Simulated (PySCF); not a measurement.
Isomers of C5H7ClN2Si. Theory: TDDFT CAM-B3LYP/def2-SVPD, vertical, gas phase, core orbitals frozen in the response in PySCF. Geometries: GFN2-xTB; one conformer of each isolated species. Triplets are in the Tamm–Dancoff approximation.

A. `C=N[Si](Cl)(C#CC)N=C`
B. `[SiH3]NC1=CN=C(Cl)C=C1`
C. `C=CC1=C(Cl)N=CN1[SiH3]`

Lowest singlet levels (six at most, fewer where fewer were computed) with oscillator strengths:

1. 271 nm (f 0.054); 234 nm (f 0.004); 229 nm (f 0.430); 224 nm (f 0.001); 204 nm (f 0.000); 194 nm (f 0.009); T1 3.54 eV
2. 251 nm (f 0.318); 216 nm (f 0.004); 203 nm (f 0.005); 200 nm (f 0.006); 195 nm (f 0.001); 194 nm (f 0.001); T1 3.07 eV
3. 306 nm (f 0.000); 300 nm (f 0.000); 210 nm (f 0.002); 205 nm (f 0.018); 201 nm (f 0.002); 199 nm (f 0.001); T1 3.46 eV

Question: Which spectrum belongs to which structure?

Answer: 1 = B, 2 = C, 3 = A.
- A: S1 at 4.06 eV, HOMO→LUMO (60%), HOMO-1→LUMO+1 (15%), HOMO→LUMO+1 (13%); Löwdin shares by element: HOMO nitrogen 58%, carbon 16% or more (atoms not listed hold the other 26%); LUMO carbon 43% or more, nitrogen 33% (atoms not listed hold the other 25%); HOMO -8.54 and LUMO -0.09 eV.
- B: S1 at 4.57 eV, HOMO→LUMO (94%); Löwdin shares by element: HOMO carbon 26% or more, nitrogen 23% or more, chlorine 13% (atoms not listed hold the other 38%); LUMO carbon 54% or more, nitrogen 20% or more (atoms not listed hold the other 26%); HOMO -7.54 and LUMO 0.03 eV.
- C: S1 at 4.94 eV, HOMO→LUMO (98%); Löwdin shares by element: HOMO carbon 64% or more (atoms not listed hold the other 36%); LUMO carbon 63% or more (atoms not listed hold the other 37%); HOMO -7.48 and LUMO 0.02 eV.

Run times: 3 timed runs behind this (TDDFT CAM-B3LYP/def2-SVPD; inputs of 16 atoms) took 2.2 to 2.4 min of wall time each, on one thread of Arm Neoverse N1 or Intel Xeon at 2.5 GHz. The hosts were shared with other jobs.
